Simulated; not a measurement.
Gas-phase electronic energies from the program, PBE0-D4/def2-TZVP geometries. CCSD(T)/CBS adds triple-zeta CCSD(T) − MP2 to the extrapolated MP2 energy (def2 sets, frozen cores). DFT in def2-TZVPP. B3LYP here is the variant with VWN-RPA as its local correlation; programs differ in this. Each species was taken in one conformer, which may not be the lowest.

Reaction (formal exchange of groups at a C–Al bond): `[CH3][AlH][S]C` + `F[CH]1[NH][AlH]1` → `C[C]1(F)[NH][AlH]1` + `C[S][AlH2]`

`[CH3][AlH][S]C`:

Cartesian coordinates in Å:
```
C -1.112 0.820 -1.044
Al -0.576 -1.049 -0.879
S 0.892 -1.662 0.606
C 1.326 -0.106 1.446
H -0.260 1.465 -1.282
H -1.855 0.948 -1.834
H -1.548 1.199 -0.114
H -1.139 -2.227 -1.775
H 2.396 0.069 1.331
H 1.093 -0.202 2.506
H 0.782 0.745 1.038
```

`F[CH]1[NH][AlH]1`:

Z-matrix (Å, degrees):
```
C
N 1 1.444
Al 1 1.924 2 60.1
F 1 1.400 2 113.3 3 113.0
H 1 1.091 2 116.8 3 -123.8
H 2 1.009 1 121.3 3 179.2
H 3 1.570 1 169.6 2 169.6
```

`C[C]1(F)[NH][AlH]1`:

Cartesian coordinates in Å:
```
C -1.185 -0.077 -0.677
C 0.260 -0.181 -0.292
F 0.807 -1.221 -1.074
N 0.575 -0.353 1.109
Al 1.499 1.019 0.578
H -1.698 -1.023 -0.461
H -1.678 0.720 -0.120
H -1.288 0.125 -1.745
H 0.159 -1.104 1.642
H 2.549 2.094 1.039
```

`C[S][AlH2]`:

Cartesian coordinates in Å:
```
C -0.138 -0.524 -1.273
S 0.285 1.105 -0.574
Al 0.193 0.738 1.561
H -1.031 -0.420 -1.887
H -0.322 -1.261 -0.492
H 0.689 -0.862 -1.897
H -0.183 -0.726 2.037
H 0.507 1.951 2.523
```

| level | ΔE (kJ/mol) | difference from CCSD(T)/CBS |
| --- | --- | --- |
| r2SCAN-D4 | 25.2 | 1.6 |
| B3LYP-D4 | 24.3 | 0.7 |
| ωB97X-V | 21.7 | -1.9 |
| PBE | 25.0 | 1.4 |
| B3LYP | 25.5 | 1.9 |
| SCS-MP2/def2-TZVPP | 22.3 | -1.3 |
| CCSD/def2-TZVPP | 23.2 | -0.4 |
| CCSD(T)/def2-TZVPP | 22.7 | -0.9 |
| MP2/CBS(def2) | 25.1 | 1.5 |
| CCSD/CBS(def2) | 24.1 | 0.5 |
| CCSD(T)/CBS | 23.6 | 0 |

Largest T1 diagnostic among the species: 0.015.

In def2-TZVPP, CCSD(T) changes the Hartree–Fock value by +3.3 kJ/mol (the triples alone add −0.5 kJ/mol) and MP2 changes it by +4.7 kJ/mol.

CCSD(T)/CBS has its own doubt, a few kJ/mol and more with outer-core shells, so smaller differences from it don't rank the levels.

Wall times of runs on species here (7 to 11 atoms): PBE0-D4/def2-TZVPP single point (4 runs), 1.8 to 3.9 s each on 2 to 4 threads; r2SCAN-D4/def2-TZVPP single point (4 runs), 2.8 to 4.9 s each on 2 to 4 threads; PBE0-D4/def2-TZVP relaxation (4 runs), 15 s to 2 min each on 2 to 4 threads; PBE0-D4/def2-TZVP vibrational analysis (3 runs), 94 s to 4.1 min each on 2 threads. They ran on various AMD EPYC, Arm Neoverse and Intel Xeon processors (where recorded). Some hosts were shared with other jobs. The program was a development build.
